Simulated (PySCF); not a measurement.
Vertical ionisation of several complexes

Computed with PySCF 2.14.0, PBE0, def2-SVP on the ligands and scalar-relativistic core potentials on the metal (def2; Stuttgart 1997 for actinides; CRENBL for Ra), no spin-orbit coupling, vacuum. One electron is taken off at the relaxed geometry; the lower of the one or two spin states computed is given. Charges are Mulliken's.

```csv
compound,state,point group,M–first ligand (Å),ionisation energy (eV),−ε(HOMO) (eV),state after,change of charge on M (e),spin on M after (e)
[Y(BH4)2]+,singlet,C2,2.122,16.22,14.12,doublet,0.17,0.00
[Tl(CN)2]+,singlet,D∞h,2.026,18.07,15.91,doublet,0.18,-0.04
[Lu(NC)2]+,singlet,C2v,2.026,15.00,13.00,doublet,0.29,-0.01
[OsO2F3]+,singlet,C2v,1.653,21.11,18.71,doublet,0.07,-0.02
[Ac(OH)2]+,singlet,C2v,2.127,15.43,13.19,doublet,0.43,-0.07
```

(1) What follows for compound [WH4]+, state doublet, point group D4h, M–first ligand (Å) 1.852?

One start shape was tried for each compound. Distances are means of the shortest metal–ligand contacts. Open shells may have lower solutions than those found. Not shown here to be minima: [WH4]+. Unstable modes were found for [Y(BH4)2]+. Ligands: NC cyanide bound by N.

Answers

(1) ionisation energy (eV): 17.76, −ε(HOMO) (eV): 13.97, state after: triplet, change of charge on M (e): 0.02, spin on M after (e): 3.29.

Run times: 19 timed runs behind this (inputs of 5 to 11 atoms) took 2.1 s to 2.8 min of wall time each (median 13 s), on 2 to 4 threads of various Arm Neoverse and Intel Xeon processors. The hosts were shared with other jobs.
